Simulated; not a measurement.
System: sum formula H$_{3}$SiO, charge 0, multiplicity 2. It need not be the lowest isomer of its formula. SMILES: [O][SiH3]

Atoms: O1, Si2, H3, H4, H5. Bonds: O1-Si2, Si2-H3, Si2-H4, Si2-H5.

Optimised bond lengths (Å) and angles (degrees) at several levels: PBE/def2-TZVP with the program; B3LYP-D3(BJ)/def2-TZVP with the program; wB97X-V/def2-TZVP with the program.

```csv
coordinate,PBE/def2-TZVP,B3LYP-D3(BJ)/def2-TZVP,wB97X-V/def2-TZVP
O1-Si2,1.646,1.658,1.667
Si2-H3,1.498,1.481,1.482
Si2-H5,1.519,1.491,1.487
O1-Si2-H3,114.8,112.7,111.9
O1-Si2-H5,98.2,100.4,101.1
H3-Si2-H4,110.7,110.2,110.0
```
